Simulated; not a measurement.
All-electron atom: the rubidium ion Rb4+ in [Ar] 3d9 4s2 4p4 (not the ground configuration). Calculated with a radial shooting solver on a logarithmic mesh with Libxc functionals: scalar-relativistic Kohn-Sham, exchange-only LDA, spin-polarised, spherical densities, finite nucleus; open shells are filled with parallel spins first (spin-orbit coupling, left out, can overturn this in heavy ions); Fermi nuclear charge, rms radius 4.2036 fm.

Normalised radial functions P(r) = r R(r), r in bohr:

r,4p up,4p down
0.004378,0.0046,0.0045
0.006428,0.0091,0.0091
0.009513,0.0184,0.0182
0.01408,0.0361,0.0358
0.02067,0.0674,0.0670
0.03059,0.1206,0.1198
0.04527,0.1969,0.1957
0.06646,0.2764,0.2747
0.09836,0.3040,0.3020
0.1444,0.1860,0.1846
0.2137,-0.1234,-0.1229
0.3163,-0.4435,-0.4409
0.4643,-0.3967,-0.3942
0.6872,0.1642,0.1636
1.017,0.8008,0.7949
1.493,0.8992,0.8943
2.21,0.4761,0.4847
3.244,0.1111,0.1195
4.801,0.0080,0.0095

4p up: eigenvalue -63.525 eV, 2 radial nodes at r = 0.187, 0.627 bohr, <r> = 1.46 bohr, 90 % of the charge inside 2.15 bohr. 4p down: eigenvalue -60.618 eV, 2 radial nodes at r = 0.187, 0.626 bohr, <r> = 1.48 bohr, 90 % of the charge inside 2.17 bohr.

The run behind this needed 0.19 s of wall time on one thread (processor not recorded).
